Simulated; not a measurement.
Values are calculated unless marked as measured or tabulated.
Task: Valence configurations of Fr (all share [Rn]). Code: a radial shooting solver on a logarithmic mesh with Libxc functionals. Model: Dirac Kohn-Sham, PBE, spin-unpolarised, spherical densities, point nucleus; open shells fill j = l - 1/2 first. Order these by energy: 6d0.5 7s0.5; 7p1; 7s1; 5f1; 6d1; 5f0.5 7s0.5.

Result: From the lowest, in eV above it: 7s1 0.000; 6d0.5 7s0.5 0.945; 5f0.5 7s0.5 1.342; 7p1 1.442; 6d1 1.880; 5f1 3.119. NIST lists [Rn] 7s1 as the ground configuration; this level of theory agrees among the configurations tried. The energies are those of spherical spin-averaged densities, not of single terms.

Time and hardware: 6 timed runs behind this took 0.22 to 0.53 s of wall time each (median 0.23 s), on one thread (processor not recorded).
